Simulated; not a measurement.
The numbers below are computed, except where a source is named.
Si III, 12 electrons, occupied as [Ne] 3s2. Level of theory: Dirac Kohn-Sham, PW91, spin-unpolarised, spherical densities, finite nucleus; Fermi nuclear charge, rms radius 3.1224 fm (a radial shooting solver on a logarithmic mesh with Libxc functionals).

Spin-orbit splittings of the eigenvalues, e(l+1/2) - e(l-1/2), with zeta = 2 splitting/(2l+1) and mean radii in bohr:

shell  occ.  splitting (eV)  zeta (eV)  <r> j=l-1/2  <r> j=l+1/2
2p        6          0.6516     0.4344       0.5345       0.5367
3p        0         0.05231    0.03487        2.232        2.237
3d        0        0.001462  0.0005849        3.013        3.014

The run behind this needed 0.09 s on one thread (processor not recorded).
